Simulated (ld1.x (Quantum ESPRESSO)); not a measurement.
## Sm (Z = 62): RRKJ pseudisation with BLYP, non-relativistic reference atom.

```json
{
  "Element": "samarium (Sm)",
  "Generator": "ld1.x (Quantum ESPRESSO) 7.5",
  "Type": "norm-conserving RRKJ (Kleinman–Bylander form)",
  "Functional": "BLYP",
  "Relativity": "non-relativistic",
  "Frozen core": "[Xe]",
  "Valence charge": "8",
  "Reference configuration": "4f6 5d0 6s2 6p0",
  "Partial waves": "6s (bound): rc 4.05 bohr; 5d (bound, empty): rc 2.30 bohr; 4f (bound): rc 1.20 bohr; 6p (bound, empty): rc 3.30 bohr",
  "Local potential": "the p channel",
  "Core correction": "a·sin(br)/r model core inside 0.75 bohr"
}
```

All-electron outer shells of the reference configuration (BLYP, non-relativistic, ld1.x):

```
shell  level (eV)  outermost node (bohr)  outermost maximum (bohr)
   5s      -37.96                   0.73                      1.33
   5p      -22.38                   0.75                      1.47
   4f       -5.45                      –                      0.60
   6s       -3.22                   1.81                      3.85
   5d       -2.15                   0.84                      2.14
   6p       -1.18                   2.11                      5.07
```

Does this generation succeed?

No. ld1.x (Quantum ESPRESSO) 7.5 stopped with "compute_chi: n is too large": the Bessel-function wave could not be built (negative determinant in compute_phi), and the routine for χ then failed on it.

Time and hardware: the calculation behind this lasted 0.7 s of wall time on one thread (processor not recorded).
